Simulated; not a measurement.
Effect of the nuclear size on neutral copernicium, [Rn] 5f14 6d10 7s2. Calculated with a radial shooting solver on a logarithmic mesh with Libxc functionals: Dirac Kohn-Sham, exchange-only LDA, spin-unpolarised, spherical densities, finite nucleus; Fermi nuclear charge, rms radius 6.07 fm. The rms radius is varied about that value; shifts are against it.

[
 {"rms radius (fm)": "5.3977", "total energy shift (eV)": "-563", "density at nucleus (e/bohr^3)": "3.883e+07", "1s1/2 shift (meV)": "-200000", "2s1/2 shift (meV)": "-42700", "6s1/2 shift (meV)": "-213", "6p1/2 shift (meV)": "-27.9", "7s1/2 shift (meV)": "-20.7", "6d5/2 shift (meV)": "8.42", "7p1/2 (empty) shift (meV)": "0.942"},
 {"rms radius (fm)": "5.5494", "total energy shift (eV)": "-437", "density at nucleus (e/bohr^3)": "3.785e+07", "1s1/2 shift (meV)": "-155000", "2s1/2 shift (meV)": "-33100", "6s1/2 shift (meV)": "-165", "6p1/2 shift (meV)": "-21.6", "7s1/2 shift (meV)": "-16.1", "6d5/2 shift (meV)": "6.53", "7p1/2 (empty) shift (meV)": "0.730"},
 {"rms radius (fm)": "6.0716", "total energy shift (eV)": "0", "density at nucleus (e/bohr^3)": "3.482e+07", "1s1/2 shift (meV)": "0.000", "2s1/2 shift (meV)": "0.000", "6s1/2 shift (meV)": "0.000", "6p1/2 shift (meV)": "0.000", "7s1/2 shift (meV)": "0.000", "6d5/2 shift (meV)": "0.000", "7p1/2 (empty) shift (meV)": "0.000"},
 {"rms radius (fm)": "6.2537", "total energy shift (eV)": "153", "density at nucleus (e/bohr^3)": "3.388e+07", "1s1/2 shift (meV)": "54500", "2s1/2 shift (meV)": "11600", "6s1/2 shift (meV)": "57.8", "6p1/2 shift (meV)": "7.61", "7s1/2 shift (meV)": "5.61", "6d5/2 shift (meV)": "-2.29", "7p1/2 (empty) shift (meV)": "-0.255"},
 {"rms radius (fm)": "7.3649", "total energy shift (eV)": "1090", "density at nucleus (e/bohr^3)": "2.909e+07", "1s1/2 shift (meV)": "390000", "2s1/2 shift (meV)": "82800", "6s1/2 shift (meV)": "412", "6p1/2 shift (meV)": "54.7", "7s1/2 shift (meV)": "40.0", "6d5/2 shift (meV)": "-16.4", "7p1/2 (empty) shift (meV)": "-1.81"}
]

Slopes of the eigenvalues against <r^2> in GHz/fm^2, as finite differences over the two radii next to the reference (eigenvalue slopes, not the field-shift constants of lines): 1s1/2 6110000, 2s1/2 1300000, 6s1/2 6490, 6p1/2 850, 7s1/2 630, 6d5/2 -257, 7p1/2 (empty) -28.6.

Run times: 5 timed runs behind this took 0.21 s of wall time each, on one thread of Arm Neoverse V2. The hosts were shared with other jobs.
